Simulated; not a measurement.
System: CrO$_{2}$Cl, net charge 0, doublet state. 
Coordinates optimised at B3LYP-D3(BJ)/def2-TZVP:
```xyz
4

Cr     0.2275    -0.2264     0.2614
O      1.6302    -0.7551    -0.1982
O     -0.4875    -1.0633     1.3779
Cl    -0.8589     1.1753    -0.9242
```
Charge 0, spin multiplicity 2.

Total electronic energies in hartree. Conventions: valence correlation only, UHF/UKS for unpaired electrons, spin-orbit terms neglected. The frozen core is the preceding noble-gas configuration, with the filled d and f shells of earlier blocks. No relativistic terms. CBS(X,Y): correlation extrapolated as X^-3; Hartree-Fock from the larger set. [CCSD(T)-MP2]/basis is that difference in the basis named.

The UHF reference is spin-contaminated (<S^2> 1.70 over the pure value in the largest basis). The T1 diagnostic of CCSD in the largest basis is 0.121, which is high, so the coupled-cluster rows are less sure than usual. The program attaches cautions to coupled-cluster runs of this state: large difference, large orbital response.

```tsv
level	program	energy (Eh)
SVWN5/def2-TZVPD	unnamed code	-1650.55422
BLYP-D3(BJ)/def2-TZVPD	unnamed code + dftd3	-1655.35680
PBE0/def2-TZVPD	unnamed code	-1654.71427
BHLYP/def2-TZVPD	unnamed code	-1655.06313
CAM-B3LYP/def2-TZVPD	unnamed code	-1655.25081
B2GP-PLYP-D3(BJ)/def2-TZVPD	unnamed code + dftd3	-1654.53125
MP2/def2-SVP	unnamed code	-1652.63179
CCSD(T)/6-31G	unnamed code	-1652.79449
RI-MP2/CBS(def2-TZVPP,def2-QZVPP)+[CCSD(T)-MP2]/def2-TZVPP	unnamed code	-1653.6697
```

Totals of different functionals don't rank their quality; only differences between species are comparable.
